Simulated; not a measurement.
Au III, configuration [Kr] 4d10 4f14 5s1 5p6 5d10 (not the ground configuration).

Method: scalar-relativistic Kohn-Sham, PBE, spin-polarised, spherical densities, finite nucleus; open shells are filled with parallel spins first (spin-orbit coupling, left out, can overturn this in heavy ions); Fermi nuclear charge, rms radius 5.4371 fm; computed with a radial shooting solver on a logarithmic mesh with Libxc functionals.

Energy parts (eV):
| part | energy |
|---|---|
| total | -517090.11 |
| kinetic | 578207.95 |
| electron-nucleus | -1284472.15 |
| Hartree | 199007.29 |
| exchange-correlation | -9833.20 |

Orbitals (lengths in bohr, moments of r in powers of bohr; <r^-3> diverges for s and p1/2; r(90%) holds 90 % of the orbital's charge):
orbital	occ.	eigenvalue (eV)	<r^2>	<r^-3>	<r>	r(90%)
1s up	1	-80768.64	0.0003933	-	0.01687	0.0308
1s down	1	-80768.44	0.0003933	-	0.01687	0.0308
2s up	1	-14273.27	0.005996	-	0.07114	0.111
2s down	1	-14273.14	0.005996	-	0.07114	0.111
2p up	3	-12347.06	0.005047	25480	0.06424	0.105
2p down	3	-12346.93	0.005047	25480	0.06424	0.105
3s up	1	-3388.853	0.03867	-	0.1839	0.270
3s down	1	-3388.725	0.03866	-	0.1839	0.270
3p up	3	-2829.822	0.03974	5828	0.1851	0.277
3p down	3	-2829.691	0.03974	5828	0.1851	0.277
3d up	5	-2231.506	0.03292	724.1	0.1677	0.260
3d down	5	-2231.374	0.03292	724.1	0.1677	0.260
4s up	1	-756.0149	0.1870	-	0.4071	0.583
4s down	1	-755.7863	0.1869	-	0.4070	0.583
4p up	3	-572.6190	0.2136	1403	0.4335	0.628
4p down	3	-572.3666	0.2134	1403	0.4334	0.628
4d up	5	-352.0763	0.2426	152.4	0.4582	0.683
4d down	5	-351.7586	0.2422	152.5	0.4580	0.683
5s up	1	-133.1918	0.9516	-	0.9213	1.31
5s down	0	-132.0228	0.9548	-	0.9226	1.32
4f up	7	-107.1837	0.2995	29.45	0.4974	0.798
4f down	7	-106.7534	0.2984	29.52	0.4965	0.796
5p up	3	-83.9776	1.266	243.3	1.059	1.53
5p down	3	-82.9838	1.275	241.2	1.062	1.54
5d up	5	-28.8211	2.485	15.52	1.459	2.23
5d down	5	-28.3063	2.535	15.09	1.473	2.26

The highest occupied level is 5d down at -28.306 eV. The configuration is held as typed, so some empty levels lie below it. The electron density at the nucleus is 2.3e+06 e/bohr^3 (large components only). Spin moment in Bohr magnetons: 1.

The calculation behind this took 0.23 s of wall time on one thread (processor not recorded).
